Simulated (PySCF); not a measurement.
Someone meant to run MP2/STO-3G (PySCF) on C$_{5}$H$_{7}$O$_{2}$ (SMILES CC(=O)[C]=C(C)O), doublet (typed; the unrestricted solution is spin-contaminated), at a GFN2-xTB geometry.

Input for PySCF:
```python
from pyscf import gto, scf, mp

mol = gto.Mole()
mol.atom = '''
    C     2.11195230   -0.19220999   -0.82161277
    C     1.28119400    0.65807438    0.15110985
    O     1.80542757    1.47204699    0.89106210
    C    -0.07655084    0.38190941    0.01108749
    C    -1.14627151   -0.36861064    0.01829387
    C    -2.49271156    0.18424664   -0.36611982
    O    -1.11681300   -1.69078770    0.38266602
    H     3.15119605   -0.15348813   -0.50757084
    H     1.76057030   -1.21966291   -0.83790715
    H     2.01385765    0.23244421   -1.81839747
    H    -3.18779314    0.08752871    0.46837660
    H    -2.88771804   -0.36850187   -1.21952108
    H    -2.40922365    1.23280725   -0.63296863
    H    -2.01547985   -2.04166028    0.40161198
'''
mol.basis = 'sto-3g'
mol.spin = 1
mol.verbose = 4
mol.build()

mf = scf.UHF(mol)
mf.kernel()

pt = mp.MP2(mf, frozen=14)
pt.kernel()
print('E(MP2) = %.10f' % pt.e_tot)
mf.analyze()
```

Output, abridged:

```
PySCF version 2.14.0

[INPUT] verbose = 4
[INPUT] num. atoms = 14
[INPUT] num. electrons = 53
[INPUT] charge = 0
[INPUT] spin (= nelec alpha-beta = 2S) = 1
[INPUT] symmetry False subgroup None
[INPUT] Mole.unit = angstrom
[INPUT] Symbol           X                Y                Z      unit          X                Y                Z       unit  Magmom
[...]
nuclear repulsion = 277.901621763394
number of shells = 28
number of NR pGTOs = 126
number of NR cGTOs = 42
basis = sto-3g
ecp = {}

******** <class 'pyscf.scf.uhf.UHF'> ********
method = UHF
initial guess = minao
damping factor = 0
level_shift factor = 0
DIIS = <class 'pyscf.scf.diis.CDIIS'>
diis_start_cycle = 1
diis_space = 8
diis_damp = 0
SCF conv_tol = 1e-09
SCF conv_tol_grad = None
SCF max_cycles = 50
direct_scf = True
direct_scf_tol = 1e-13
number electrons alpha = 27  beta = 26
Set gradient conv threshold to 3.16228e-05
init E= -340.275456926519

cycle= 1 E= -338.379355839723  delta_E=  1.9  |g|= 0.54  |ddm|= 3.46
cycle= 2 E= -338.547604138458  delta_E= -0.168  |g|= 0.389  |ddm|= 1.18
cycle= 3 E= -338.633481643005  delta_E= -0.0859  |g|= 0.0753  |ddm|= 0.498
cycle= 4 E= -338.644808829559  delta_E= -0.0113  |g|= 0.0499  |ddm|= 0.19
cycle= 5 E= -338.650882609959  delta_E= -0.00607  |g|= 0.0392  |ddm|= 0.127
cycle= 6 E= -338.657085999891  delta_E= -0.0062  |g|= 0.0364  |ddm|= 0.138
cycle= 7 E= -338.662004486546  delta_E= -0.00492  |g|= 0.0351  |ddm|= 0.112
cycle= 8 E= -338.672895669773  delta_E= -0.0109  |g|= 0.0255  |ddm|= 0.289
cycle= 9 E= -338.676700102138  delta_E= -0.0038  |g|= 0.018  |ddm|= 0.151
cycle= 10 E= -338.678950179563  delta_E= -0.00225  |g|= 0.0065  |ddm|= 0.18
cycle= 11 E= -338.678952220008  delta_E= -2.04e-06  |g|= 0.00596  |ddm|= 0.0377
cycle= 12 E= -338.679131980024  delta_E= -0.00018  |g|= 0.00248  |ddm|= 0.0782
cycle= 13 E= -338.679151014534  delta_E= -1.9e-05  |g|= 0.00133  |ddm|= 0.0313
cycle= 14 E= -338.67915888307  delta_E= -7.87e-06  |g|= 0.000766  |ddm|= 0.0107
cycle= 15 E= -338.679158983629  delta_E= -1.01e-07  |g|= 0.000762  |ddm|= 0.0114
cycle= 16 E= -338.679161713128  delta_E= -2.73e-06  |g|= 0.000245  |ddm|= 0.00633
cycle= 17 E= -338.679162209689  delta_E= -4.97e-07  |g|= 0.000173  |ddm|= 0.00203
cycle= 18 E= -338.679162592519  delta_E= -3.83e-07  |g|= 8.34e-05  |ddm|= 0.00261
cycle= 19 E= -338.679162676329  delta_E= -8.38e-08  |g|= 3.02e-05  |ddm|= 0.00151
cycle= 20 E= -338.679162681333  delta_E= -5e-09  |g|= 1.37e-05  |ddm|= 0.00033
[...]
converged SCF energy = -338.67916268197  <S^2> = 1.4025525  2S+1 = 2.5710329
E(UMP2) = -338.825932252381  E_corr = -0.146769570410511
E(SCS-UMP2) = -338.833692105178  E_corr = -0.154529423207808
E(MP2) = -338.8259322524
Total Energy =                        -338.679162681970411
[...]
spin_pop of  3 C 2py       0.64305
spin_pop of  3 C 2pz       0.53815
spin_pop of  4 C 1s        0.00002
spin_pop of  4 C 2s       -0.06750
spin_pop of  4 C 2px      -0.06718
spin_pop of  4 C 2py      -0.08507
spin_pop of  4 C 2pz      -0.45784
spin_pop of  5 C 1s       -0.00000
spin_pop of  5 C 2s        0.01904
spin_pop of  5 C 2px       0.05246
spin_pop of  5 C 2py       0.01242
spin_pop of  5 C 2pz       0.01812
spin_pop of  6 O 1s        0.00000
spin_pop of  6 O 2s        0.00179
spin_pop of  6 O 2px       0.00154
spin_pop of  6 O 2py       0.05485
spin_pop of  6 O 2pz      -0.04649
spin_pop of  7 H 1s       -0.00325
spin_pop of  8 H 1s       -0.01363
spin_pop of  9 H 1s       -0.02095
spin_pop of  10 H 1s       -0.02097
spin_pop of  11 H 1s       -0.02076
spin_pop of  12 H 1s       -0.00722
spin_pop of  13 H 1s        0.00393
 ** Mulliken Spin Density (per atom)  **
spin density of  0 C =      0.08883
spin density of  1 C =     -0.68569
spin density of  2 O =      0.71956
spin density of  3 C =      1.52398
spin density of  4 C =     -0.67758
spin density of  5 C =      0.10204
spin density of  6 O =      0.01170
spin density of  7 H =     -0.00325
spin density of  8 H =     -0.01363
spin density of  9 H =     -0.02095
spin density of  10 H =     -0.02097
spin density of  11 H =     -0.02076
spin density of  12 H =     -0.00722
spin density of  13 H =      0.00393
 ** Mulliken pop alpha/beta on meta-lowdin orthogonal AOs **
 ** Mulliken pop       alpha | beta **
In total            27.00000 | 26.00000
 ** Mulliken atomic charges   ( Nelec_alpha | Nelec_beta ) **
charge of  0C =     -0.12722  (     3.10802      3.01919 )
charge of  1C =      0.12170  (     2.59631      3.28199 )
charge of  2O =     -0.11074  (     4.41515      3.69559 )
charge of  3C =     -0.05893  (     3.79145      2.26748 )
charge of  4C =      0.08031  (     2.62106      3.29863 )
charge of  5C =     -0.11555  (     3.10879      3.00675 )
charge of  6O =     -0.19662  (     4.10416      4.09246 )
charge of  7H =      0.04149  (     0.47763      0.48088 )
charge of  8H =      0.04477  (     0.47080      0.48443 )
charge of  9H =      0.03997  (     0.46954      0.49049 )
charge of  10H =      0.04098  (     0.46902      0.49000 )
charge of  11H =      0.04034  (     0.46945      0.49021 )
charge of  12H =      0.04972  (     0.47153      0.47875 )
charge of  13H =      0.14978  (     0.42708      0.42314 )
Dipole moment(X, Y, Z, Debye): -2.38022, -0.76013, -1.20544
```

### Question
Why isn't this the intended calculation, and what should change?

### Answer
In PySCF, frozen counts orbitals, not electrons. The input gives the number of core electrons, 14, so the lowest 14 orbitals of each spin are frozen, valence orbitals as well as the C and O 1s cores. The run ends without an error, but with the wrong result: -338.82593 Eh against -338.96946 Eh for the correct input (90.1 kcal/mol). Signs: MP2 correlation energy -0.1468 Eh in place of -0.2903 Eh. Mend: give the number of core orbitals, or none as in the mended run.
```diff
-pt = mp.MP2(mf, frozen=14)
+pt = mp.MP2(mf)
 pt.kernel()
```
